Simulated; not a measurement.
Geometry optimisation, DFT PBEsol, scalar-relativistic, plane waves, PAW.

input.yaml

```yaml
crystal:
  lattice:
    - [11.518769, 0.0, 0.0]
    - [3.83959, 6.650365, 0.0]
    - [0.0, 0.0, 16.418765]
  atoms:
    - { symbol: H, position: [0.1111111, 0.1666667, 0.0609059] }
    - { symbol: H, position: [0.4444444, 0.1666667, 0.0609059] }
    - { symbol: H, position: [0.7777778, 0.1666667, 0.0609059] }
    - { symbol: H, position: [0.1111111, 0.6666667, 0.0609059] }
    - { symbol: H, position: [0.4444444, 0.6666667, 0.0609059] }
    - { symbol: H, position: [0.7777778, 0.6666667, 0.0609059] }
    - { symbol: Si, position: [0.1111111, 0.1666667, 0.1522648] }
    - { symbol: Si, position: [0.4444444, 0.1666667, 0.1522648] }
    - { symbol: Si, position: [0.7777778, 0.1666667, 0.1522648] }
    - { symbol: Si, position: [0.1111111, 0.6666667, 0.1522648] }
    - { symbol: Si, position: [0.4444444, 0.6666667, 0.1522648] }
    - { symbol: Si, position: [0.7777778, 0.6666667, 0.1522648] }
    - { symbol: Si, position: [-0.1111111, 0.3333333, 0.2] }
    - { symbol: Si, position: [0.2222222, 0.3333333, 0.2] }
    - { symbol: Si, position: [0.5555556, 0.3333333, 0.2] }
    - { symbol: Si, position: [-0.1111111, 0.8333333, 0.2] }
    - { symbol: Si, position: [0.2222222, 0.8333333, 0.2] }
    - { symbol: Si, position: [0.5555556, 0.8333333, 0.2] }
    - { symbol: Si, position: [-0.1111111, 0.3333333, 0.3432056] }
    - { symbol: Si, position: [0.2222222, 0.3333333, 0.3432056] }
    - { symbol: Si, position: [0.5555556, 0.3333333, 0.3432056] }
    - { symbol: Si, position: [-0.1111111, 0.8333333, 0.3432056] }
    - { symbol: Si, position: [0.2222222, 0.8333333, 0.3432056] }
    - { symbol: Si, position: [0.5555556, 0.8333333, 0.3432056] }
    - { symbol: Si, position: [0.0, 0.0, 0.3909408] }
    - { symbol: Si, position: [0.3333333, 0.0, 0.3909408] }
    - { symbol: Si, position: [0.6666667, 0.0, 0.3909408] }
    - { symbol: Si, position: [0.0, 0.5, 0.3909408] }
    - { symbol: Si, position: [0.3333333, 0.5, 0.3909408] }
    - { symbol: Si, position: [0.6666667, 0.5, 0.3909408] }
    - { symbol: Al, position: [0.0040009, 0.481093, 0.5346788], spin: 1.0 }
magnetization:
  spin_polarized: true
basis:
  ecutwfc: 420.0
kpoints:
  mp_grid: { grid: [1, 2, 1] }
hamiltonian:
  xc: pbesol
  pseudopotentials: { kind: paw, paw: { folder: soft_1 } }
scf:
  occupations: { method: fermi_dirac, width: 0.05 }
  lower_state_search: "off"
relax:
  f_tol: 0.03
  max_steps: 60
  adjacent_minimum: "off"
  constraints: [{ sites: [0, 1, 2, 3, 4, 5, 6, 7, 8, 9, 10, 11] }]
```

Run as:

```bash
$ dft run input.yaml --threads 2 --pin off --max-ram 5120MiB --backend cpu --events-out ev --progress --plain --runs-dir out
```

Question: Where does it end, and by what steps?

Answer: The forces met the threshold. Limits of this set-up: coarse k mesh, thin slab, slab without dipole correction, PAW files made for another functional. After 16 steps the energy has fallen by 2.425 eV; Al31 moved furthest, 2.38 Å. Joined: Si25–Al31 (4.40 → 2.51 Å), Si26–Al31 (4.43 → 2.50 Å).

```tsv
step	energy less start (eV)	largest force component (eV/Å)	accepted
0	0.0000	1.289	yes
1	-0.2479	0.347	yes
2	-0.2928	0.130	yes
3	-0.3257	0.182	yes
4	-0.3761	0.282	yes
5	-0.4545	0.395	yes
6	-0.5741	0.551	yes
7	-0.7536	0.770	yes
8	-1.0229	1.033	yes
9	-1.3571	1.142	yes
10	-1.7065	1.116	yes
11	-2.0357	0.929	yes
12	-2.2679	0.553	yes
13	-2.3882	0.268	yes
14	-2.4205	0.121	yes
15	-2.4146	0.249	no
16	-2.4245	0.010	yes
```

```xyz
31
Lattice="11.5188 0.0000 0.0000 3.8396 6.6504 0.0000 0.0000 0.0000 16.4188" Properties=species:S:1:pos:R:3
H 1.920 1.108 1.000
H 5.759 1.108 1.000
H 9.599 1.108 1.000
H 3.840 4.434 1.000
H 7.679 4.434 1.000
H 11.519 4.434 1.000
Si 1.920 1.108 2.500
Si 5.759 1.108 2.500
Si 9.599 1.108 2.500
Si 3.840 4.434 2.500
Si 7.679 4.434 2.500
Si 11.519 4.434 2.500
Si -0.001 2.217 3.201
Si 3.840 2.220 3.203
Si 7.676 2.216 3.251
Si 1.928 5.535 3.326
Si 5.758 5.542 3.193
Si 9.587 5.548 3.288
Si 0.011 2.189 5.517
Si 3.828 2.214 5.517
Si 7.672 2.216 5.613
Si 1.933 5.504 5.738
Si 5.745 5.606 5.504
Si 9.568 5.544 5.673
Si 0.028 0.025 6.430
Si 3.794 0.041 6.409
Si 7.666 -0.001 6.313
Si 1.916 3.240 6.421
Si 5.734 3.375 6.168
Si 9.622 3.300 6.251
Al 1.916 1.079 7.697
```

Whether the end is a true minimum wasn't checked by a vibrational analysis.

Run time: 6.3 min on 2 threads of Arm Neoverse V1 (shared host), peak memory 1.7 GiB.
